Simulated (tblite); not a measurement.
Compound: C3H8BN2Si (doublet state).
Bonds: C1–B2, B2–C3, B2–N4, N4–Si5, Si5–C6, C6–N7 (triple). Hydrogens: H8, H9, H10 on C1; H11, H12, H13 on C3; H14 on N4; H15 on Si5.
Bond orders are those of one Lewis drawing.

Computed with GFN2-xTB (tblite), gas phase: L-BFGS steps from a force-field or distance-geometry start until the largest atomic force falls under 0.01 eV/Å.

Step 31: E = -523.5882 eV
```
atom  x, y, z in Å  |  force x, y, z in eV/Å
C1     -1.7602   -1.1401   -0.3661    0.209   0.001   0.119
B2     -0.7286    0.0769   -0.1823   -0.014  -0.178  -0.057
C3     -1.1565    1.6062   -0.0616   -0.045  -0.131  -0.016
N4      0.6410   -0.2604   -0.2962    0.510   0.144   0.061
Si5     2.0516    0.4065    0.4897   -0.634  -0.135   0.332
C6      3.5716   -0.5471    0.0879   -0.137   0.064   0.000
N7      4.5966   -0.9930   -0.1889    0.104  -0.051  -0.054
H8     -2.7877   -0.8181   -0.5057   -0.018  -0.030   0.004
H9     -1.7467   -1.8420    0.4899    0.047   0.463  -0.355
H10    -1.4664   -1.7340   -1.2373   -0.142   0.057   0.099
H11    -0.3749    2.2973    0.2697   -0.081  -0.267  -0.040
H12    -1.4188    1.8946   -1.0854    0.008   0.075   0.126
H13    -2.0465    1.7930    0.5411    0.117  -0.110  -0.031
H14     0.8517   -1.1266   -0.7779   -0.144  -0.063   0.156
H15     1.7695    0.3949    1.9448    0.221   0.161  -0.342
```

Step 32: E = -523.6127 eV
```
atom  x, y, z in Å  |  force x, y, z in eV/Å
C1     -1.7603   -1.1295   -0.3799    0.101  -0.058   0.204
B2     -0.7238    0.0703   -0.1819    0.083  -0.214  -0.043
C3     -1.1516    1.5935   -0.0559   -0.006  -0.166  -0.021
N4      0.6420   -0.2732   -0.2836    0.612  -0.075   0.004
Si5     2.0474    0.4204    0.4849   -0.556  -0.090   0.244
C6      3.5693   -0.5259    0.0811    0.545  -0.312  -0.200
N7      4.5838   -1.0001   -0.2143   -0.572   0.302   0.149
H8     -2.7783   -0.7795   -0.5261   -0.023  -0.108  -0.021
H9     -1.7701   -1.8356    0.4754    0.051   0.486  -0.412
H10    -1.4626   -1.7200   -1.2502   -0.174   0.021   0.073
H11    -0.3744    2.2848    0.2781   -0.049  -0.206  -0.041
H12    -1.4197    1.8769   -1.0768   -0.014   0.146   0.069
H13    -2.0383    1.7622    0.5510    0.029  -0.044   0.015
H14     0.8633   -1.1710   -0.7120   -0.242   0.153   0.186
H15     1.7691    0.4348    1.9320    0.214   0.166  -0.208
```

Step 33: E = -523.6489 eV
```
atom  x, y, z in Å  |  force x, y, z in eV/Å
C1     -1.7653   -1.1167   -0.4006    0.095  -0.018   0.122
B2     -0.7166    0.0572   -0.1792    0.179  -0.179  -0.114
C3     -1.1450    1.5763   -0.0515    0.035  -0.176   0.015
N4      0.6477   -0.2951   -0.2670    0.383  -0.173   0.024
Si5     2.0343    0.4256    0.4832   -0.187   0.081   0.219
C6      3.5616   -0.5045    0.0599    0.569  -0.390  -0.158
N7      4.5656   -1.0017   -0.2368   -0.626   0.381   0.152
H8     -2.7733   -0.7455   -0.5519   -0.073  -0.109  -0.066
H9     -1.7950   -1.8148    0.4488    0.035   0.270  -0.218
H10    -1.4647   -1.7086   -1.2672   -0.192   0.001   0.034
H11    -0.3786    2.2719    0.2892    0.051  -0.148  -0.048
H12    -1.4182    1.8609   -1.0685   -0.054   0.182   0.046
H13    -2.0235    1.7276    0.5672   -0.083  -0.009   0.012
H14     0.8792   -1.2182   -0.6305   -0.313   0.148   0.082
H15     1.7876    0.4935    1.9266    0.181   0.138  -0.101
```

Task: Estimate the geometry and energy of step 34. (The exact step hangs on the optimiser's Hessian estimate; all steps are aligned on step 33, rigid shifts and turns removed.)

Result: E = -523.6798 eV, largest force 0.584 eV/Å
```
atom  x, y, z in Å  |  force x, y, z in eV/Å
C1     -1.7857   -1.1056   -0.4395    0.029   0.098   0.047
B2     -0.7043    0.0287   -0.1499    0.121  -0.183  -0.260
C3     -1.1340    1.5505   -0.0376    0.091  -0.141   0.021
N4      0.6584   -0.3447   -0.2017    0.193  -0.237   0.144
Si5     2.0374    0.4512    0.4860    0.008  -0.005   0.063
C6      3.5611   -0.4782    0.0181    0.295  -0.267   0.005
N7      4.5471   -0.9986   -0.2912   -0.469   0.337   0.090
H8     -2.7834   -0.7046   -0.6271    0.149  -0.112  -0.010
H9     -1.8724   -1.8142    0.3903    0.039   0.135  -0.121
H10    -1.4711   -1.6840   -1.3105   -0.167  -0.015   0.055
H11    -0.3835    2.2626    0.3015    0.160  -0.155  -0.069
H12    -1.4150    1.8292   -1.0551   -0.073   0.162   0.101
H13    -2.0029    1.6982    0.5937   -0.175  -0.034  -0.024
H14     0.8905   -1.3004   -0.4834   -0.354   0.328   0.053
H15     1.8537    0.6179    1.9280    0.152   0.089  -0.097
```

The energy changes by -0.0309 eV. The first-order estimate −F·Δx gives -0.0498 eV and the mean of the old and new forces, exact on a quadratic surface, -0.0304 eV. The step makes an angle of 83° with the force vector and moves no atom by more than 0.169 Å.

What follows is the cost of the whole relaxation. Hardware: Arm Neoverse V1, one thread, shared host. Cost: 0.89 s of wall time.
